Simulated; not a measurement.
`[CH3][Ta]([CH3])(=[O])[OH]` + H–F → `[CH3][Ta]([CH3])(=[O])[F]` + H₂O at 700 K and 1 bar (ligand exchange at a Ta–O bond).

Program: an electronic-structure code. Geometries: PBE0-D4/def2-TZVP. ΔE: electronic, gas phase. CCSD(T)/CBS is the MP2 limit (def2-TZVPP, def2-QZVPP) plus CCSD(T) − MP2 in def2-TZVPP, frozen cores. This one scheme is used for every species. def2 core potentials past Kr. For Ta outer-core shells are correlated without core-valence functions, which leaves a few kJ/mol of doubt a bond. One conformer a species, not always the lowest.

| species | CCSD(T)/CBS energy (Eh) | H − E (kJ/mol) | S (J/(mol·K)) |
| --- | --- | --- | --- |
| `[CH3][Ta]([CH3])(=[O])[OH]` | -287.67124 | 318.8 | 550.1 |
| H–F | -100.39570 | 45.2 | 198.5 |
| `[CH3][Ta]([CH3])(=[O])[F]` | -311.70534 | 283.5 | 520.7 |
| H₂O | -76.37941 | 80.5 | 218.4 |

H − E and S are ideal-gas, rigid-rotor, harmonic terms from PBE0-D4/def2-TZVP, for one conformer and one mirror image of each species. 1 Eh = 2625.50 kJ/mol, R = 8.31446 J/(mol·K).

By hand: ΔE, ΔH, ΔS and ΔG.

ΔE = (-311.70534) + (-76.37941) − (-287.67124) − (-100.39570) = -0.01781 Eh = -46.8 kJ/mol. Δ(H − E) = 283.5 + 80.5 − 318.8 − 45.2 = 0.0, so ΔH = -46.8 kJ/mol. ΔS = 520.7 + 218.4 − 550.1 − 198.5 = -9.5 J/(mol·K). ΔG = -46.8 − 700 × (-9.5)/1000 = -40.1 kJ/mol.

By hand: the equilibrium constant, and the temperature at which ΔG would vanish if ΔH and ΔS stayed fixed.

log₁₀ K = −ΔG/(RT ln 10) = 3.0. ΔG = 0 at ΔH/ΔS = 4926 K, far beyond where these terms or the molecules hold.

The number of gas molecules stays the same, so ΔS is small and ΔH decides. A doubt of 5 kJ/mol in ΔE shifts log₁₀ K by 0.4 here. Other conformers and mirror images would add mixing entropy, several J/(mol·K) or more a flexible species. Modes under 60 cm⁻¹, often nearly free rotors, make the harmonic entropy too high. These are equilibria of isolated gas molecules and say nothing of rates. Largest T1 diagnostic: 0.020 (customary marks: 0.02 for closed shells, 0.045 for open ones).

Wall times of runs on species here (2 to 12 atoms): PBE0-D4/def2-TZVPP single point (4 runs), 0.15 to 2.6 s each on 2 to 4 threads; CCSD(T)/def2-QZVPP single point (2 runs), 0.75 to 1.4 s each on 2 threads; PBE0-D4/def2-TZVP relaxation (4 runs), 0.76 to 19 s each on 2 to 4 threads; MP2/def2-QZVPP single point (2 runs), 8.5 to 18 s each on 4 threads; PBE0-D4/def2-TZVP vibrational analysis (4 runs), 0.8 s to 2.1 min each on 2 to 4 threads; CCSD(T)/def2-TZVPP single point (4 runs), 0.25 s to 5.1 min each on 2 to 4 threads. They ran on AMD EPYC 9R45 or Arm Neoverse V2 (where recorded). Some hosts were shared, and the program was a development build.
